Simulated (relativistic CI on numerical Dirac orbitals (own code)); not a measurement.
## Cn LII: computed level list

These numbers are calculated, not measured: Dirac-Coulomb-Breit CI, separate exchange-only KLI orbitals for each configuration, model QED (radiative potential, 1s self-energy scaled to tabulated hydrogen-like ionisation energies up to Z = 110 and extrapolated), unscaled Slater integrals (own radial code, finite nucleus).

Configuration list (outside the closed core [Kr]): 4d10 4f14 5s, 4d10 4f14 5p, 4d10 4f14 5d, 4d10 4f13 5s2, 4d10 4f14 5f, 4d10 4f14 5g, 4d10 4f13 5s 5p, 4d9 4f14 5s2, 4d10 4f14 6s, 4d10 4f13 5s 5d, 4d10 4f14 6p, 4d10 4f13 5s 5f, 4d9 4f14 5s 5p, 4d10 4f14 6d, 4d10 4f13 5s 6s, 4d10 4f14 6f, 4d10 4f13 5s 5g. Double excitations out of closed p, d and f shells are left out; levels of such configurations are missing from the list, as are those of other unlisted configurations, and high levels can miss mixing partners.

The lowest level is 4d10 4f14 5s 2S_1/2, with 100 % of that term; Hund's rules for 4d10 4f14 5s give 2S with J = 1/2, in agreement.

```tsv
No.	Configuration	Term	J	E (eV)	%	Next component (%)	Landé g
1	4d10 4f14 5s	2S	1/2	0.000	100		1.994
2	4d10 4f14 5p	2P°	1/2	113.492	100		0.657
3	4d10 4f14 5p	2P°	3/2	393.358	100		1.328
4	4d10 4f13 5s2	2F°	7/2	396.661	100		1.133
5	4d10 4f13 5s2	2F°	5/2	434.313	100		0.847
6	4d10 4f13 5s 5p	4D	7/2	497.560	31	27 4F	1.175
7	4d10 4f13 5s 5p	2G	9/2	505.795	42	33 4G	1.179
8	4d10 4f13 5s 5p	2G	7/2	506.069	33	28 2F	1.109
9	4d10 4f13 5s 5p	2D	5/2	506.253	39	26 2F	1.081
10	4d10 4f13 5s 5p	4G	5/2	535.473	55	16 2F	0.770
11	4d10 4f13 5s 5p	2G	7/2	543.687	42	31 4G	0.984
12	4d10 4f13 5s 5p	2D	5/2	544.384	29	28 2F	0.979
13	4d10 4f13 5s 5p	4F	3/2	544.564	46	42 2D	0.654
14	4d10 4f14 5d	2D	3/2	564.695	99		0.793
15	4d10 4f14 5d	2D	5/2	612.275	100		1.195
16	4d10 4f13 5s 5p	4G	11/2	779.584	100		1.265
17	4d10 4f13 5s 5p	2D	3/2	781.819	74	23 4D	0.865
18	4d10 4f13 5s 5p	4D	5/2	782.483	38	30 2F	1.144
19	4d10 4f13 5s 5p	2F	7/2	783.554	35	29 4D	1.220
20	4d10 4f13 5s 5p	4F	9/2	783.703	55	27 2G	1.236
21	4d10 4f13 5s 5p	2D	5/2	794.502	67	20 2F	1.111
22	4d10 4f13 5s 5p	2G	9/2	795.898	72	15 4F	1.145
23	4d10 4f13 5s 5p	2F	7/2	798.858	67	17 2G	1.117
24	4d10 4f13 5s 5p	4D	1/2	815.613	100		-0.017
25	4d10 4f13 5s 5p	4D	3/2	817.960	63	24 4F	0.948
26	4d10 4f14 5f	2F°	5/2	819.228	100		0.852
27	4d10 4f13 5s 5p	2G	9/2	819.267	60	37 4G	1.134
28	4d10 4f13 5s 5p	4F	5/2	820.769	48	22 4D	1.060
29	4d10 4f13 5s 5p	4F	7/2	821.397	32	29 4G	1.094
30	4d10 4f13 5s 5p	2D	3/2	831.985	71	27 4F	0.687
31	4d10 4f14 5f	2F°	7/2	832.730	100		1.139
32	4d10 4f13 5s 5p	2G	7/2	833.934	69	17 2F	0.951
33	4d10 4f13 5s 5p	2F	5/2	836.276	68	14 4G	0.873
34	4d9 4f14 5s2	2D	5/2	928.517	99	1 4d10 4f13 5s 5p 2D	1.189
35	4d10 4f13 5s 5d	4P°	5/2	953.036	58	28 4D°	1.466
36	4d10 4f13 5s 5d	2P°	3/2	957.666	43	20 2D°	1.197
37	4d10 4f13 5s 5d	2H°	9/2	957.958	50	33 4H°	0.966
38	4d10 4f13 5s 5d	4F°	7/2	959.073	39	30 4D°	1.212
39	4d10 4f13 5s 5d	2H°	11/2	960.198	47	41 4H°	1.121
40	4d10 4f13 5s 5d	2F°	5/2	962.022	33	28 2D°	1.019
41	4d10 4f13 5s 5d	2G°	9/2	963.412	32	28 4G°	1.152
42	4d10 4f13 5s 5d	2G°	7/2	963.859	41	25 2F°	1.016
43	4d10 4f14 6s	2S	1/2	974.326	100		1.997
44	4d10 4f13 5s 5d	4H°	7/2	994.394	84	13 2G°	0.700
45	4d10 4f13 5s 5d	4F°	3/2	995.741	22	22 4D°	1.018
```

Energies count from the lowest computed level; ° marks odd parity.

The mean weight of the leading LS term, summed over parents, in these 45 levels is 64 %, and that of the leading jj configuration (from the same eigenvectors) 99 %, so jj coupling describes them better and the LS labels are nominal.

At this charge energies of transitions that change n are usually good to better than 1 %, and those within a shell (Δn = 0) to a few per cent.

LS names give the leading component of a level, which can be under half, so a name can repeat, a term be missing and a line seem to break the LS rules.

The calculation behind this took 0.86 s of wall time on one thread of Intel Xeon 6975P-C (Granite Rapids). The host was shared, so the time is rough.
